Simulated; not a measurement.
Hs+, configuration [Rn] 5f14 6d5 7s2. Method: scalar-relativistic Kohn-Sham, LDA (Slater exchange, Perdew-Wang correlation), spin-polarised, spherical densities, finite nucleus; open shells are filled with parallel spins first (spin-orbit coupling, left out, can overturn this in heavy ions); Fermi nuclear charge, rms radius 5.97 fm (estimated from 0.836 A^(1/3) + 0.57 fm); computed with a radial shooting solver on a logarithmic mesh with Libxc functionals.

Local quantities along the radius. ELF = 1/(1 + alpha^2) is the electron localisation function; alpha = (tau - tau_W)/tau_unif compares the Pauli kinetic energy density with that of the uniform gas (summed over spins). tau is taken from the large components.

r (bohr)	ELF	alpha
0.0008689	1.000	0.01665
0.001012	1.000	0.01864
0.001187	1.000	0.02123
0.001382	0.999	0.02430
0.001622	0.999	0.02840
0.001888	0.999	0.03345
0.002216	0.998	0.04047
0.002579	0.998	0.04946
0.003027	0.996	0.06252
0.003524	0.994	0.08010
0.004135	0.989	0.1070
0.004814	0.979	0.1452
0.005649	0.959	0.2067
0.006576	0.919	0.2975
0.007717	0.834	0.4461
0.008984	0.699	0.6568
0.01054	0.524	0.9529
0.01227	0.393	1.244
0.01429	0.336	1.406
0.01677	0.364	1.323
0.01952	0.465	1.073
0.02291	0.607	0.8054
0.02667	0.710	0.6390
0.0313	0.753	0.5731
0.03643	0.723	0.6195
0.04275	0.603	0.8121
0.04977	0.440	1.129
0.05841	0.349	1.366
0.068	0.406	1.209
0.0798	0.570	0.8694
0.0929	0.682	0.6822
0.109	0.675	0.6943
0.1269	0.528	0.9453
0.1489	0.351	1.360
0.1734	0.374	1.293
0.2035	0.573	0.8641
0.2369	0.697	0.6592
0.278	0.669	0.7028
0.3236	0.480	1.041
0.3767	0.299	1.533
0.4421	0.385	1.264
0.5146	0.591	0.8318
0.6039	0.642	0.7464
0.7031	0.574	0.8615
0.8251	0.485	1.031
0.9605	0.460	1.084
1.127	0.492	1.016
1.312	0.517	0.9659
1.54	0.501	0.9975
1.793	0.469	1.065
2.104	0.458	1.089
2.449	0.472	1.058
2.874	0.469	1.064
3.346	0.408	1.206
3.926	0.274	1.626
4.571	0.131	2.574
5.364	0.037	5.086
6.245	0.007	11.90
7.328	0.001	36.84
8.531	0.000	138.4

On this mesh the ELF has minima near r = 0.014, 0.058, 0.15, 0.38, 0.96 bohr, which separate the shells, and maxima near 0.031 (0.75), 0.093 (0.68), 0.24 (0.70), 0.60 (0.64), 1.3 (0.52), 2.4 (0.47).

Self-consistent cycle (total energy in hartree, residual of the potential): 1: -42495.71686, 2e+01; 2: -42507.17036, 1e+01; 3: -42506.08044, 2e+00; 4: -42504.85687, 1e-01; 5: -42504.85722, 2e-01; 6: -42504.85218, 5e-03; 7: -42504.85349, 3e-04; 8: -42504.85349, 7e-04; 9: -42504.85351, 2e-04; 10: -42504.85351, 5e-05; 11: -42504.85351, 1e-05; 12: -42504.85351, 3e-07; 13: -42504.85351, 1e-08.

Time and hardware: the calculation behind this took 0.45 s of wall time on one thread (processor not recorded).
